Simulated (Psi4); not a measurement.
## MP2, SCS-MP2 and SOS-MP2 from spin components

System: C$_{2}$H$_{9}$AlS (SMILES S.[CH3][AlH][CH3]), singlet, at a GFN2-xTB geometry (such geometries of metal compounds can be far from the true shape). Level: MP2/STO-3G (Psi4 1.11). Sums are taken with unrounded values, so a last digit can differ.

Input for Psi4:
```
memory 2 GB

molecule mol {
0 1
  Al    0.853307    0.170104   -0.244521
  H     1.556468   -1.164593   -0.652497
  C     1.225048    0.910943    1.566257
  H     1.996498    1.689682    1.551374
  H     1.599810    0.132023    2.242639
  H     0.358856    1.359367    2.069882
  C    -0.016161    1.147936   -1.762825
  H     0.693700    1.870961   -2.181880
  H    -0.912927    1.733956   -1.520068
  H    -0.292380    0.496756   -2.603677
  S    -1.253015   -1.178421    0.390170
  H    -2.061956   -0.176466    0.059790
  H    -1.236151   -1.651577   -0.850107
}

set basis sto-3g
set reference rhf
set freeze_core true

energy('mp2')
print_variables()
```

It gave an SCF energy of -712.257838 Eh, a same-spin correlation energy of -0.013161 Eh and an opposite-spin one of -0.153585 Eh.

Problem. Work out the MP2, SCS-MP2 (6/5 and 1/3) and SOS-MP2 (1.3 and 0) correlation and total energies.

Solution. MP2: -0.153585 + (-0.013161) = -0.166746 Eh, total -712.424584 Eh, as the program printed. SCS-MP2: 1.2 × (-0.153585) + (-0.013161)/3 = -0.188689 Eh, total -712.446527 Eh. SOS-MP2: 1.3 × (-0.153585) = -0.199661 Eh, total -712.457498 Eh. Opposite spins carry 92 % of the MP2 correlation; same-spin pairs are already kept apart by exchange.
